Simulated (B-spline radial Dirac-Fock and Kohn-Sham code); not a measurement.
# What relativity does to the binding energies of Rf⁷²⁺

System: rutherfordium as Rf⁷²⁺, configuration [Ar] 3d10 4s2 4p2 (predicted ground configuration).

Both columns are ΔSCF binding energies of the configuration average from a radial B-spline solver: non-relativistic Hartree-Fock with a point nucleus, and Dirac-Fock with a finite nucleus and the Coulomb interaction alone, averaged over the two j levels with weights 2j+1.

```
shell  Hartree-Fock (eV)  Dirac-Fock (eV)  shift (eV)  shift (%)
   1s           135140.3         162974.2   +27833.91     +20.60
   2s            28096.3          36087.9    +7991.60     +28.44
   2p            27422.7          30294.6    +2871.85     +10.47
   3s            10656.2          12908.7    +2252.47     +21.14
   3p            10334.3          11270.5     +936.21      +9.06
   3d             9761.5           9830.1      +68.63      +0.70
   4s             5462.3           6306.2     +843.95     +15.45
   4p             5325.5           5702.4     +376.91      +7.08
```

Relativity binds 1s, 2s, 2p, 3s, 3p, 3d, 4s, 4p more strongly, among those listed most of all 2s in relative terms.

Values without a named source are computed, but for edge energies of neutral atoms, which are taken from tables.
